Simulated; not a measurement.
The numbers below are computed, except where a source is named.
All-electron atom: Rg I in [Rn] 5f13 6d10 7s1 7p1 (a chosen configuration; the ground configuration is not known). Code: a radial shooting solver on a logarithmic mesh with Libxc functionals. Model: scalar-relativistic Kohn-Sham, PBE, spin-polarised, spherical densities, finite nucleus; open shells are filled with parallel spins first (spin-orbit coupling, left out, can overturn this in heavy ions); Fermi nuclear charge, rms radius 6.05 fm (estimated from 0.836 A^(1/3) + 0.57 fm).

Unscreened Slater integrals over Kohn-Sham orbitals (cm^-1). They are taken over the spin-up orbitals.

\begin{tabular}{lr}
integral & value \\ \hline
F0(7p,7p) & 47710 \\
F2(7p,7p) & 24806 \\
F0(7p,6d) & 60430 \\
F2(7p,6d) & 18365 \\
G1(7p,6d) & 9268.2 \\
G3(7p,6d) & 6871.5 \\
F0(7p,7s) & 57647 \\
G1(7p,7s) & 25653 \\
F0(7p,6p) & 62262 \\
F2(7p,6p) & 11575 \\
G0(7p,6p) & 1574.8 \\
G2(7p,6p) & 2168.1 \\
F0(6d,6d) & 114250 \\
F2(6d,6d) & 59979 \\
F4(6d,6d) & 39933 \\
F0(6d,7s) & 92040 \\
G2(6d,7s) & 32064 \\
F0(6d,6p) & 132800 \\
F2(6d,6p) & 64158 \\
G1(6d,6p) & 71392 \\
G3(6d,6p) & 44911 \\
F0(7s,7s) & 81184 \\
F0(7s,6p) & 99390 \\
G1(7s,6p) & 10814 \\
F0(6p,6p) & 167280 \\
F2(6p,6p) & 91607 \\
\end{tabular}

Derived for the open shells (J is the average intra-shell exchange parameter used in DFT+U). 7p: J = F2/5 = 4961 cm^-1.

Time and hardware: the calculation behind this took 0.4 s on one thread (processor not recorded).
